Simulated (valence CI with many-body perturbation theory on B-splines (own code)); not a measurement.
The numbers below are computed, except where a source is named.
Th68+: what each term of the Hamiltonian does

Method: relativistic CI+MBPT: four valence electrons over a frozen Dirac-Fock core [Ar], radial functions for each j: 9 s, 9 p, 10 d, 8 f, 5 g, 3 h, 1 i, with the one-electron correlation potential Σ1, the two-electron term Σ2, the three-electron term Σ3, Breit, model QED; selected CI, second order for the rest (own B-spline code, finite nucleus).

The last digits are not significant, and no measured levels were compared; by estimate large intervals hold to a few tenths of a per cent, small ones and those within an open d or f shell to about a per cent. The list stops below the first excitations out of the core. Only levels of the ground parity were solved; by the run's estimate the other parity begins above the list, which can be wrong where configurations are misplaced.

Each rung adds one term. CI alone is the Dirac-Coulomb CI over the frozen core; QED comes last and gives the full result, which names the levels. Energies are above (3d3/2^4) J=0 on the same rung, in eV.

Levels are named by their leading jj configuration (3d3/2^4 stands for four electrons in 3d with j = 3/2), which in mixed levels can hold well under half, so a name can repeat and another be missing.

```csv
Level,CI alone
(3d3/2^3 3d5/2) J=1,173.98
(3d3/2^3 3d5/2) J=4,191.34
(3d3/2^3 3d5/2) J=2,196.18
(3d3/2^3 3d5/2) J=3,200.21
```

Problem. What do these energies become with core correlation, Breit and QED?

Solution. (3d3/2^3 3d5/2) J=1 172.05 (-1.932); (3d3/2^3 3d5/2) J=4 185.97 (-5.365); (3d3/2^3 3d5/2) J=2 192.46 (-3.718); (3d3/2^3 3d5/2) J=3 196.23 (-3.982).

Problem. How does the ionisation energy move along the ladder, and which term matters most?

Solution. CI alone 8177.6, + Σ1 8180.4, + Σ2 8189.7, + Σ3 8189.9, + Breit 8179.5, + QED 8180.0 eV. The largest step is Breit, -10.4 eV. NIST lists 8180 ± 50 eV (theoretical).

The run behind this took 59 s of wall time on one thread of Arm Neoverse V1. The host was shared with other jobs.
